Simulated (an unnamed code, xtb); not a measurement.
One start, two levels: C2H11NSi2 (intended: SMILES C[SiH2]NC[SiH3]), every atom displaced at random, sigma 0.30 A.

```xyz
16

C     -0.6131    -1.8867     2.1521
Si     0.2395    -0.7954     1.2042
N     -0.3623    -0.7412    -0.4653
C      0.8697     0.2524    -1.6358
Si     0.1756     2.1053    -1.3194
H      0.3186    -1.9837     2.6596
H     -0.6778    -3.2577     2.0752
H     -1.9487    -1.1683     1.4466
H      0.5925     0.7888     1.4839
H      1.9269    -1.0829     1.3829
H     -1.4168    -0.1885    -0.4555
H      1.3543    -0.0644    -0.9178
H     -0.3407     0.1082    -2.9445
H      0.9107     2.6122    -2.1949
H     -1.5961     2.5442    -2.1113
H      0.5677     2.7579    -0.3601
```
Charge 0, spin multiplicity 1.

With GFN2-xTB in xtb the first stationary point (minimum) lies 390.1 kcal/mol below the start; the intended bonds are there; point group C1.

**Question.** What does PBE0/def2-TZVP, restricted as run in the unnamed code give from the same start?

**Answer.** The same connectivity: the first stationary point (very flat minimum (lowest mode 17 cm⁻¹; its symmetry is not resolved)) lies 412.5 kcal/mol below the start; the intended bonds are there; point group C1.
Bond lengths (Å): C1–Si2 1.865, C1–H6 1.093, C1–H7 1.092, C1–H8 1.093, Si2–N3 1.719, Si2–H9 1.497, Si2–H10 1.492, N3–C4 1.454, N3–H11 1.008, C4–Si5 1.890, C4–H12 1.096, C4–H13 1.099, Si5–H14 1.490, Si5–H15 1.490 (the first ones only); angles (°): Si2–C1–H6 110.2, Si2–C1–H7 111.3, Si2–C1–H8 111.1, H6–C1–H7 108.2, H6–C1–H8 107.5, H7–C1–H8 108.4, C1–Si2–N3 108.7, C1–Si2–H9 109.0, C1–Si2–H10 111.8, N3–Si2–H9 113.5, N3–Si2–H10 107.9, H9–Si2–H10 105.9, Si2–N3–C4 124.8, Si2–N3–H11 118.7 (the first ones only). PBE0: Another start of this set ends 36.2 kcal/mol lower at this level (C[SiH2]N[SiH2]C; C1). Bonds are judged by distance (1.2 times the sum of covalent radii, 1.32 for bridging hydrogen, 1.5 where pieces are held stiffly; atoms across a flat four-ring of two O, N, S or halogen bridges, and doubly bridged s-block atoms, are not joined).
